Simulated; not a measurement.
C₆H₄CuF₃O₃⁺, that is Cu(tfac)(CO) with one electron fewer. The state is a doublet with charge 1. Geometry PBE-D4/def2-SVP, that of the neutral singlet; atoms count from 1.

```xyz
17

Cu    1.4662    1.4143    1.1210
O     0.1605    1.7302   -0.2936
C    -0.5799    0.8248   -0.8105
C    -1.5219    1.2900   -1.8974
C    -0.5718   -0.5462   -0.4387
C     0.2571   -1.0928    0.5554
C     0.1065   -2.6132    0.8105
F     0.3517   -3.3138   -0.3236
F    -1.1579   -2.9071    1.2004
F     0.9483   -3.0420    1.7589
O     1.1206   -0.5059    1.2830
H    -0.9329    1.7455   -2.7198
H    -2.1739    2.0927   -1.4963
H    -2.1493    0.4765   -2.3044
H    -1.2575   -1.2272   -0.9602
C     2.5988    2.4913    1.9807
O     3.3355    3.1830    2.5346
```

Single mean-field runs in def2-TZVP are fitted with def2-universal-jkfit.

**Question.** Estimate the Mulliken populations from the PBE0/def2-TZVP orbitals of the program.

**Answer.** 
```csv
atom,charge (e),spin (α − β),d electrons
Cu1,0.37,0.11,9.69
O2,-0.30,0.26,–
C3,0.45,-0.08,–
C4,-0.37,0.01,–
C5,-0.34,0.53,–
C6,0.40,-0.09,–
C7,0.45,0.01,–
F8,-0.12,0.01,–
F9,-0.13,0.00,–
F10,-0.11,0.00,–
O11,-0.27,0.28,–
H12,0.19,0.00,–
H13,0.20,0.00,–
H14,0.17,0.00,–
H15,0.22,-0.02,–
C16,0.14,-0.01,–
O17,0.05,0.00,–
```
Mulliken values depend strongly on the basis.

**Question.** Where does the spin sit?

**Answer.** Summed by element: Cu 0.11, O 0.54, C 0.37, F 0.01, H -0.02, of 1 unpaired in all. Largest on single atoms: C5 0.53, O11 0.28, O2 0.26.

**Question.** And the Mayer bond orders between heavy atoms (over 0.3)?

**Answer.** Cu1–O2 0.52 (1.95 Å); Cu1–O11 0.50 (1.96 Å); Cu1–C16 0.82 (1.78 Å); O2–C3 1.47 (1.28 Å); C3–C4 1.01 (1.51 Å); C3–C5 1.17 (1.42 Å); C5–C6 1.27 (1.41 Å); C6–C7 0.98 (1.55 Å); C6–O11 1.50 (1.27 Å); C7–F8 1.14 (1.36 Å); C7–F9 1.15 (1.36 Å); C7–F10 1.21 (1.34 Å); C16–O17 2.45 (1.15 Å).
